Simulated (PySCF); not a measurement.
Job file and geometry (Å, from PBE0-D3(BJ)/def2-SVP) of an NMR shielding run on `[Br][Ta+]1234([Br])([Br])([Br])<-[cH]5[cH]->1[cH]->2[cH-]->3[cH]->45`, C₅H₅Br₄Ta, GIAO KT2/pcSseg-1 Ta:def2-TZVP NMR shielding, core potentials past Kr, else non-relativistic, gas phase (PySCF 2.14.0, density-fitted response routines); density fitting, a coarse starting grid and PySCF grid level 2 are the driver's defaults:

```
$ OMP_NUM_THREADS=2 python probes_run.py task.json out

{"job": {"kind": "nmr", "xc": "KT2", "basis": {"default": "pcSseg-1", "Ta": "def2-TZVP"}, "pop": false}, "charge": 0, "multiplicity": 1}
Ta     0.005080     0.004042    -1.169535
C     -0.794841    -0.921692     0.910876
C     -1.115654     0.458539     0.934474
C      0.097681     1.190058     0.958878
C      1.168590     0.261882     0.952282
C      0.617197    -1.043142     0.923154
H     -1.507146    -1.741999     0.839439
H     -2.117067     0.882448     0.895183
H      0.190070     2.273422     0.955206
H      2.227344     0.509786     0.939279
H      1.179661    -1.973328     0.867939
Br     2.389911     0.007307    -1.987891
Br     0.003536     2.387347    -1.992907
Br    -2.381287     0.005531    -1.987044
Br     0.004155    -2.376310    -1.995354
```

**Question.** What does the program print?

**Answer.** 
```
coarse grid: 76464 points
cycle   1  E = -10586.8788446364  dE = -2.066e+01  |g| = 3.204e+00  |ddm| = 7.681e+00
cycle   2  E = -10582.6525863127  dE =  4.226e+00  |g| = 4.544e+00  |ddm| = 7.585e+00
cycle   3  E = -10588.9976253141  dE = -6.345e+00  |g| = 7.653e-01  |ddm| = 6.546e+00
cycle   4  E = -10588.8312108728  dE =  1.664e-01  |g| = 1.199e+00  |ddm| = 1.594e+00
cycle   5  E = -10589.1474118642  dE = -3.162e-01  |g| = 3.313e-01  |ddm| = 8.142e-01
cycle   6  E = -10589.1709416226  dE = -2.353e-02  |g| = 1.663e-01  |ddm| = 4.716e-01
cycle   7  E = -10589.1782703510  dE = -7.329e-03  |g| = 4.753e-02  |ddm| = 2.085e-01
cycle   8  E = -10589.1787609430  dE = -4.906e-04  |g| = 1.868e-02  |ddm| = 8.442e-02
cycle   9  E = -10589.1788654770  dE = -1.045e-04  |g| = 3.674e-03  |ddm| = 3.020e-02
cycle  10  E = -10589.1788681049  dE = -2.628e-06  |g| = 1.919e-03  |ddm| = 5.434e-03
final grid: 150752 points
cycle  11  E = -10589.1784955669  dE =  3.394e-06  |g| = 4.165e-03  |ddm| = 1.167e-02
cycle  12  E = -10589.1784747931  dE =  2.077e-05  |g| = 9.470e-03  |ddm| = 1.769e-02
cycle  13  E = -10589.1784992617  dE = -2.447e-05  |g| = 2.160e-03  |ddm| = 1.248e-02
cycle  14  E = -10589.1785005127  dE = -1.251e-06  |g| = 2.924e-04  |ddm| = 1.907e-03
cycle  15  E = -10589.1785005304  dE = -1.768e-08  |g| = 7.141e-05  |ddm| = 4.263e-04
cycle  16  E = -10589.1785005319  dE = -1.561e-09  |g| = 1.158e-05  |ddm| = 1.268e-04
cycle  17  E = -10589.1785005320  dE = -2.183e-11  |g| = 7.972e-06  |ddm| = 2.601e-05
converged SCF energy = -10589.1785005320

GIAO shielding tensors (ppm)
atom      isotropic    diamagn.    paramagn.     s11        s22        s33       span
  0 Ta         nan         nan         nan        nan        nan        nan        nan
  1 C       72.908     250.066    -177.157     28.087     36.771    153.867    125.780
  2 C       68.819     249.982    -181.163      7.774     44.574    154.110    146.336
  3 C       65.370     250.266    -184.895     -0.398     42.220    154.290    154.687
  4 C       66.691     250.151    -183.460      1.846     43.978    154.248    152.402
  5 C       71.416     249.975    -178.558     16.643     43.534    154.071    137.427
  6 H       24.831      29.656      -4.825     23.336     24.585     26.570      3.234
  7 H       24.349      29.989      -5.640     22.700     24.455     25.893      3.194
  8 H       24.009      30.225      -6.216     22.056     24.294     25.678      3.622
  9 H       24.121      30.161      -6.040     22.282     24.350     25.731      3.449
 10 H       24.623      29.796      -5.173     23.089     24.513     26.268      3.178
 11 Br    1038.341    3127.448   -2089.107    602.864   1175.465   1336.694    733.830
 12 Br    1081.425    3127.328   -2045.902    670.937   1210.715   1362.624    691.687
 13 Br     968.983    3127.620   -2158.637    482.732   1131.528   1292.690    809.958
 14 Br     925.950    3127.708   -2201.758    425.125   1105.709   1247.014    821.889
```

**Question.** Turn these shieldings into chemical shifts. Chemical shifts δ = σref − σ; ¹³C (183.22 ppm), ¹H (31.18 ppm) vs TMS; ⁷⁹Br (2576.58 ppm) against HBr, all at this level.

**Answer.** Averaging equivalent atoms: C 1/2/3/4/5: 114.2; H 6/7/8/9/10: 6.79; Br 11/12/13/14: 1573 ppm. No reference was computed at this level for Ta. 

Ta is described by an effective core potential, so it has no shielding of its own here; spin–orbit effects on the atoms bonded to it, which can be large, are absent, and the values of these neighbours are rough. Relativistic effects, spin–orbit coupling among them, are left out; they matter for Br and for the light atoms bonded to it. The averaged Br atoms aren't alike in the static structure (σ from 926 to 1081 ppm); the average presumes fast exchange among these sites.

Size and cost of the density-fitted run: 314 basis functions; peak memory 2.3 GiB.

The KT2/pcSseg-1 Ta:def2-TZVP NMR shielding run behind this (15 atoms in its input) took 53 s on 2 threads of AMD EPYC 9R45. The host was shared with other jobs.
